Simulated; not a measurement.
Trial structure: C2H7FSi2, drawn as C=[Si](F)[SiH2]C.

```xyz
12

C     -2.1448     0.1081    -0.3411
C      2.7105     0.0409     0.2054
F      1.0309     1.4304    -1.7198
Si     1.1931     0.4000    -0.3950
Si    -0.6212    -0.4857     0.5582
H     -2.1991     1.2147    -0.2851
H     -3.0471    -0.3312     0.1315
H     -2.0929    -0.2066    -1.4036
H      2.8134    -0.6219     1.0574
H      3.5921     0.4707    -0.2570
H     -0.5471    -1.9522     0.4830
H     -0.6880    -0.0675     1.9661
```
Charge 0, spin multiplicity 1.

Level of theory: PBE0/def2-TZVP, restricted.

After 10 energy evaluations the energy has fallen by 6.92 kcal/mol and the intended bonds are there. The end point (Cs): first-order saddle, 46i cm⁻¹. The lowest imaginary mode moves mainly H6, H8, H11, H12, H9. The symmetry of the start probably held the run here.
Followed downhill from there, the structure relaxes by a further 0.90 kcal/mol and now the bonds are those of the previous point (now against before: another conformation, C–Si–Si–C torsions 121° against 180°). The end point (C1): minimum.

Final geometry:
```xyz
12

C     -2.1028    -0.1776    -0.5480
C      2.7520    -0.1897    -0.1636
F      1.1184     2.1269    -0.5827
Si     1.2663     0.6179    -0.0656
Si    -0.7485    -0.2206     0.7450
H     -2.2815     0.8445    -0.8879
H     -3.0340    -0.5653    -0.1282
H     -1.8356    -0.7859    -1.4140
H      2.8057    -1.2127     0.1939
H      3.6723     0.2306    -0.5509
H     -0.4451    -1.6092     1.1829
H     -1.1405     0.5810     1.9359
```

Another start of this set, the four-membered ring F[SiH]1C[SiH2]C1, ends 36.8 kcal/mol lower at this level (bonds 4 C–H, 4 C–Si, 1 F–Si, 3 H–Si; Cs; its two Si atoms also fall within the distance limit, but this is a contact across the ring, not a bond). Bonds are judged by distance (1.2 times the sum of covalent radii, 1.32 for bridging hydrogen, 1.5 where pieces are held stiffly; atoms across a flat four-ring of two O, N, S or halogen bridges, and doubly bridged s-block atoms, are not joined).
